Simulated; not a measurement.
```yaml
crystal:
  periodic: [false, false, false]
  atoms:
    - {symbol: Si, position_ang: [1.207654, 0.001240, 0.587046]}
    - {symbol: Cl, position_ang: [1.525463, -0.102811, 2.609940]}
    - {symbol: Cl, position_ang: [2.993198, 0.106713, -0.415323]}
    - {symbol: Si, position_ang: [-0.087907, 2.055005, 0.088818]}
    - {symbol: C, position_ang: [1.104508, 3.288489, 0.823681]}
    - {symbol: C, position_ang: [-0.212161, 2.098438, -1.766021]}
    - {symbol: C, position_ang: [-1.685770, 1.863878, 1.020212]}
    - {symbol: H, position_ang: [0.673008, 4.295445, 0.673523]}
    - {symbol: H, position_ang: [2.084999, 3.263193, 0.326220]}
    - {symbol: H, position_ang: [1.243105, 3.136243, 1.903948]}
    - {symbol: H, position_ang: [0.774990, 1.995624, -2.240809]}
    - {symbol: H, position_ang: [-0.884919, 1.324640, -2.163097]}
    - {symbol: H, position_ang: [-0.623020, 3.079783, -2.063610]}
    - {symbol: H, position_ang: [-2.347910, 1.109827, 0.570982]}
    - {symbol: H, position_ang: [-1.512867, 1.609660, 2.076686]}
    - {symbol: H, position_ang: [-2.219856, 2.830426, 0.995869]}
    - {symbol: Si, position_ang: [0.018964, -2.055375, -0.122212]}
    - {symbol: C, position_ang: [-0.197892, -1.877914, -1.960477]}
    - {symbol: C, position_ang: [1.318436, -3.289273, 0.399350]}
    - {symbol: C, position_ang: [-1.536884, -2.084773, 0.895450]}
    - {symbol: H, position_ang: [-0.552244, -2.843455, -2.363600]}
    - {symbol: H, position_ang: [0.752992, -1.640667, -2.460670]}
    - {symbol: H, position_ang: [-0.944903, -1.115742, -2.225342]}
    - {symbol: H, position_ang: [2.267127, -3.143093, -0.137220]}
    - {symbol: H, position_ang: [1.506991, -3.257819, 1.482409]}
    - {symbol: H, position_ang: [0.937247, -4.296671, 0.149259]}
    - {symbol: H, position_ang: [-1.322119, -1.964701, 1.967833]}
    - {symbol: H, position_ang: [-2.260068, -1.317187, 0.584695]}
    - {symbol: H, position_ang: [-2.020163, -3.069112, 0.762470]}
basis:
  gaussian: {orbitals: def2-TZVP, initial_orbitals: start.molden}
total_charge: 1
magnetization: {spin_polarized: true, initial_magnetization: 1}
hamiltonian: {xc: pbe0, dispersion: d4}
scf: {omitted_lower_state_checks: [starts]}
output: {orbitals: {seedname: orbitals}}
```

The file start.molden holds the orbitals of an earlier run on this structure, at another level or in another basis.

```sh
$ dft run in.yaml --threads 4 --pin off --events-out ev --progress --plain --max-ram 6963MiB
```

(1) Does this run fit into the memory that it is given?

Results:

(1) No. It has 479 basis functions, and the program plans for 8 GiB where 7 GiB are given.

Cost: the PBE0-D4/def2-TZVP single point behind this (29 atoms in its input) lasted 12 s of wall time on 4 threads of Arm Neoverse V1. The host was shared with other jobs. The program was a development build.
